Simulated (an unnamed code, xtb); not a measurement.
Isomers of C5H8FO+ in order of energy

5 gas-phase structures of C5H8FO+, from a drawn sample of its isomers (lower ones may exist). Each was relaxed with GFN2-xTB; where two conformers were screened, the lower at r2SCAN-D4/def2-SVP is listed:

A. `CCC[C@H](F)C#[O+]`, a singlet
B. `CC[C@](C)(F)C#[O+]`, a singlet
C. `CC(C)[C@H](F)C#[O+]`, a singlet
D. `C[C@H](C#[O+])CCF`, a singlet
E. `CC[C@H](C#[O+])CF`, a singlet

Question: Make a reasoned guess at their ranking by r2SCAN-D4/def2-SVP single-point energy.

Answer: Calculated order at r2SCAN-D4/def2-SVP: D (0.000), E (0.415), B (0.672), C (0.962), A (1.078) eV.

Energies above the lowest of each column, in eV; the last columns are at PBE0-D3(BJ)/def2-SVP geometries and were run for some of them only (a dash: not run or not comparable):

```csv
structure,GFN2-xTB,HF/STO-3G,r2SCAN-D4/def2-SVP,PBE0-D3(BJ)/def2-SVP,CCSD(T)/def2-SVP + ΔMP2/def2-TZVPP
D,0.000,0.000,0.000,0.000,0.000
E,0.395,0.492,0.415,0.365,0.314
B,0.850,0.618,0.672,0.598,0.498
C,1.036,0.868,0.962,–,–
A,1.137,0.955,1.078,–,–
```

Every level run on D puts it lowest or level with the lowest. Flexible structures stand in one conformer each, not always the lowest. Frequencies (GFN2-xTB) were run for B, D, E alone. ΔMP2 is the change of the MP2 energy from the smaller to the larger basis.

Over these structures GFN2-xTB departs from r2SCAN-D4/def2-SVP by 0.055 eV on average once a common shift is removed. The r2SCAN-D4/def2-SVP energy: about 1.8 s on a shared host. (unnamed code, xtb 6.7.1.)

Hardware for the timed runs behind this: 4 threads of Arm Neoverse V1. The machines were shared, and the unnamed code was a development build.
